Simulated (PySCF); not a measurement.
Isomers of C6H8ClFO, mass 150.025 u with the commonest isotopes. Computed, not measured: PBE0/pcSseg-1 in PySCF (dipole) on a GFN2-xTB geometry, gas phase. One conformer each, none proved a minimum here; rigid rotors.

Question: Order these by rotational constant B, smallest first.
A. `[CH3:1][C:2]1([CH3:3])[CH2:4][C@:5]1([F:6])[C:7](=[O:8])[Cl:9]` with C4–C5–C7–O8 -25°
B. `[CH3:1][CH:2]([CH3:3])/[CH:4]=[C:5](/[Cl:6])[C:7](=[O:8])[F:9]` with C1–C2–C4–C5 128°, C4–C5–C7–O8 4°
C. `[CH2:1]=[CH:2][CH2:3][C@:4]([CH3:5])([F:6])[C:7](=[O:8])[Cl:9]` with C1–C2–C3–C4 115°, C2–C3–C4–C5 -178°, C3–C4–C7–O8 -71°
D. `[CH2:1]=[CH:2][C@@H:3]([CH3:4])[C@H:5]([F:6])[C:7](=[O:8])[Cl:9]` with C1–C2–C3–C4 118°, C2–C3–C5–F6 173°, C3–C5–C7–O8 -96°
E. `[CH3:1][C@H:2]1[C@@H:3]([C:4](=[O:5])[Cl:6])[CH2:7][C@@H:8]1[F:9]` with C2–C3–C4–O5 90°, C1–C2–C3–C4 15°, C2–C3–C7–C8 -10°, C3–C7–C8–F9 127°, C1–C2–C8–C7 -132°

Answer: E (834.2 MHz), B (864.3 MHz), A (1039 MHz), D (1121 MHz), C (1328 MHz).

Question: Order these by rotational constant C, largest first.
A. `[CH2:1]=[CH:2][CH2:3][C@:4]([CH3:5])([F:6])[C:7](=[O:8])[Cl:9]` with C1–C2–C3–C4 115°, C2–C3–C4–C5 -178°, C3–C4–C7–O8 -71°
B. `[CH3:1][CH:2]([CH3:3])/[CH:4]=[C:5](/[Cl:6])[C:7](=[O:8])[F:9]` with C1–C2–C4–C5 128°, C4–C5–C7–O8 4°
C. `[F:1][CH2:2][C@@H:3]1[CH:4]=[CH:5][C@H:6]([CH2:7][Cl:8])[O:9]1` with F1–C2–C3–C4 47°, C5–C6–C7–Cl8 70°
D. `[CH3:1][C@H:2]1[C@@H:3]([C:4](=[O:5])[Cl:6])[CH2:7][C@@H:8]1[F:9]` with C2–C3–C4–O5 90°, C1–C2–C3–C4 15°, C2–C3–C7–C8 -10°, C3–C7–C8–F9 127°, C1–C2–C8–C7 -132°
E. `[CH2:1]=[CH:2][C@@H:3]([CH3:4])[C@H:5]([F:6])[C:7](=[O:8])[Cl:9]` with C1–C2–C3–C4 118°, C2–C3–C5–F6 173°, C3–C5–C7–O8 -96°

Answer: A (1027 MHz), E (862.4 MHz), C (759.8 MHz), D (742.2 MHz), B (686.0 MHz).

Question: Order these by radius of gyration √(Σ m r²/M), smallest first.
A. `[CH3:1][C@H:2]1[C@@H:3]([C:4](=[O:5])[Cl:6])[CH2:7][C@@H:8]1[F:9]` with C2–C3–C4–O5 90°, C1–C2–C3–C4 15°, C2–C3–C7–C8 -10°, C3–C7–C8–F9 127°, C1–C2–C8–C7 -132°
B. `[CH2:1]=[CH:2][CH2:3][C@:4]([CH3:5])([F:6])[C:7](=[O:8])[Cl:9]` with C1–C2–C3–C4 115°, C2–C3–C4–C5 -178°, C3–C4–C7–O8 -71°
C. `[CH2:1]=[CH:2][C@@H:3]([CH3:4])[C@H:5]([F:6])[C:7](=[O:8])[Cl:9]` with C1–C2–C3–C4 118°, C2–C3–C5–F6 173°, C3–C5–C7–O8 -96°
D. `[CH3:1][C:2]1([CH3:3])[CH2:4][C@:5]1([F:6])[C:7](=[O:8])[Cl:9]` with C4–C5–C7–O8 -25°
E. `[CH3:1][CH:2]([CH3:3])/[CH:4]=[C:5](/[Cl:6])[C:7](=[O:8])[F:9]` with C1–C2–C4–C5 128°, C4–C5–C7–O8 4°
F. `[CH3:1][O:2][C@@H:3]1[CH2:4][C@:5]1([Cl:6])/[CH:7]=[CH:8]/[F:9]` with C1–O2–C3–C4 157°, C4–C5–C7–C8 143°

Answer: B (2.016 Å), D (2.078 Å), C (2.110 Å), A (2.214 Å), F (2.248 Å), E (2.295 Å).

| SMILES | point group | Ia (u·Å²) | Ib (u·Å²) | Ic (u·Å²) | κ | μa (D) | μb (D) | μc (D) |
| --- | --- | --- | --- | --- | --- | --- | --- | --- |
| CC(C)/C=C(/Cl)C(=O)F | near Cs | 258.52 | 584.72 | 736.68 | -0.72 | 2.96 | 1.88 | 0.00 |
| C[C@H]1[C@@H](C(=O)Cl)C[C@@H]1F | C1 | 183.38 | 605.85 | 680.90 | -0.91 | 0.73 | 0.75 | 1.13 |
| FC[C@@H]1C=C[C@H](CCl)O1 | C1 | 195.03 | 609.90 | 665.12 | -0.92 | 2.74 | 1.06 | 0.17 |
| C=CC[C@](C)(F)C(=O)Cl | C1 | 346.54 | 380.67 | 492.06 | 0.39 | 1.43 | 1.90 | 0.03 |
| C=C[C@@H](C)[C@H](F)C(=O)Cl | C1 | 298.31 | 451.01 | 585.98 | -0.38 | 2.61 | 0.37 | 0.28 |
| CC1(C)C[C@]1(F)C(=O)Cl | C1 | 223.38 | 486.36 | 585.64 | -0.75 | 3.25 | 0.34 | 0.08 |
| CO[C@@H]1C[C@]1(Cl)/C=C/F | C1 | 343.33 | 486.18 | 687.13 | -0.17 | 1.59 | 0.01 | 0.46 |

Cost: 7 timed runs behind this (PBE0/pcSseg-1 NMR shielding; inputs of 17 atoms) took 25 to 93 s of wall time each (median 39 s), on one thread of various AMD EPYC and Arm Neoverse processors (where recorded). Some hosts were shared with other jobs.
